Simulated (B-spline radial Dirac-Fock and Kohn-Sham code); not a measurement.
## Ionisation of each subshell: Cf³²⁺

System: californium as Cf³²⁺ in the configuration [Kr] 4d10 4f14 5s2 5p4; nuclear rms radius 5.8435 fm (A = 251).

Level of theory: Dirac-Fock energy differences between relaxed states, corrected for Breit and QED terms; a radial B-spline solver. Correlation energy is missing from these numbers. Energies are counted from the vacuum level. Subshells whose hole state is unreliable or did not converge are left out.

All terms are in eV, carry their sign (relaxation lowers the binding energy) and add up to the binding energy; ⟨r⟩ is the mean radius of the orbital in the initial state.

| subshell | −ε (Koopmans) | relaxation | Breit | self-energy | vacuum polarisation | binding energy | ⟨r⟩ (bohr) |
| --- | --- | --- | --- | --- | --- | --- | --- |
| 1s | 136954.0 | -93.99 | -600.35 | -443.77 | 122.10 | 135938.0 | 0.012 |
| 2s | 27198.0 | -50.03 | -77.41 | -75.95 | 20.38 | 27015.0 | 0.051 |
| 2p1/2 | 26295.4 | -56.23 | -127.94 | -9.21 | 3.03 | 26105.0 | 0.041 |
| 2p3/2 | 21021.9 | -48.95 | -64.78 | -7.10 | -0.58 | 20900.5 | 0.052 |
| 3s | 7794.9 | -23.00 | -16.14 | -17.91 | 4.84 | 7742.6 | 0.133 |
| 3p1/2 | 7383.5 | -24.66 | -26.82 | -2.66 | 0.80 | 7330.1 | 0.125 |
| 3p3/2 | 6133.3 | -20.93 | -12.85 | -1.95 | -0.18 | 6097.4 | 0.144 |
| 3d3/2 | 5497.4 | -24.56 | -11.82 | 1.06 | -0.21 | 5461.9 | 0.124 |
| 3d5/2 | 5254.9 | -23.35 | -7.98 | 0.46 | -0.19 | 5223.9 | 0.130 |
| 4s | 2773.3 | -5.93 | -4.26 | -4.95 | 1.35 | 2759.5 | 0.287 |
| 4p1/2 | 2581.9 | -6.13 | -6.97 | -0.65 | 0.21 | 2568.3 | 0.284 |
| 4d3/2 | 1934.6 | -5.11 | -2.50 | 0.32 | -0.07 | 1927.3 | 0.313 |
| 4d5/2 | 1871.5 | -4.68 | -1.52 | 0.17 | -0.06 | 1865.4 | 0.323 |
| 4f5/2 | 1478.3 | -5.63 | -0.62 | 0.30 | -0.05 | 1472.3 | 0.304 |
| 4f7/2 | 1460.9 | -5.38 | -0.17 | 0.24 | -0.05 | 1455.6 | 0.308 |
| 5s | 1270.9 | -0.69 | -1.39 | -1.55 | 0.42 | 1267.7 | 0.554 |
| 5p | 1114.9 | -0.57 | -1.36 | -0.16 | 0.01 | 1112.9 | 0.618 |

For the deepest level, K (1s), the Breit terms make up -0.442 % of the binding energy, QED -0.237 % and orbital relaxation -0.069 %.

Spin-orbit splittings: 2p 5204.6 eV, 3p 1232.7 eV, 3d 238.0 eV, 4d 61.87 eV, 4f 16.73 eV.

Going to the tabulated ground configuration of the next ion removes an electron from O2,3 (5p), computed at 1112.9 eV. NIST lists 1090 ± 50 eV as the ionisation energy of this species (theoretical), -22.85 eV from the computed value, within the stated uncertainty.
